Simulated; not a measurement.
Candidate structures and what became of them. C3H12Si2, drawn as CC[Si@H](C)[SiH3]. Multiplicity 1 throughout.

Atoms are numbered as in this geometry, which each start damages in one way:

```xyz
17

C     -1.2218     1.9139    -0.3434
C     -1.3074     0.4433     0.0439
Si     0.2413    -0.4837    -0.4630
C      0.0104    -2.3026    -0.1160
Si     1.9991     0.2605     0.6975
H     -0.3749     2.4051     0.1807
H     -2.1617     2.4280    -0.0520
H     -1.0870     2.0178    -1.4412
H     -1.4390     0.3524     1.1427
H     -2.1807    -0.0208    -0.4606
H      0.4823    -0.2914    -1.9005
H     -0.1721    -2.4516     0.9681
H      0.9241    -2.8549    -0.4170
H     -0.8581    -2.6812    -0.6930
H      2.2143     1.6846     0.4020
H      1.7377     0.0888     2.1341
H      3.1935    -0.5082     0.3179
```
Charge 0, spin multiplicity 1.

A. bond Si3-H11 stretched by 0.5 A
B. H16 moved onto Si3
C. positions of C2 and Si3 exchanged
D. bond C2-H9 stretched by 0.9 A
E. bond C1-H7 stretched by 0.9 A
F. H13 moved onto Si5

Q: Which starts end as the molecule drawn (same bond graph) with PBE0/def2-TZVP, restricted?

A: A, B, D, E. The others end as: C → C[SiH2][C@H](C)[SiH3]; F → complex of C3H8Si + H4Si (closest contact H···H 2.8 Å), C=[SiH]CC.[SiH4].

```csv
,first stationary point,ΔE (kcal/mol)
A,minimum,0.0
B,minimum,0.0
C,minimum,2.4
D,minimum,0.0
E,minimum,0.0
F,very flat minimum,54.4
```

ΔE is the electronic energy of the final structure above the lowest one found. Bonds are judged by distance (1.2 times the sum of covalent radii, 1.32 for bridging hydrogen, 1.5 where pieces are held stiffly; atoms across a flat four-ring of two O, N, S or halogen bridges, and doubly bridged s-block atoms, are not joined). A few starts can't show that the lowest structure is among them.
F: Distances between the pieces and their soft modes are only loosely converged.
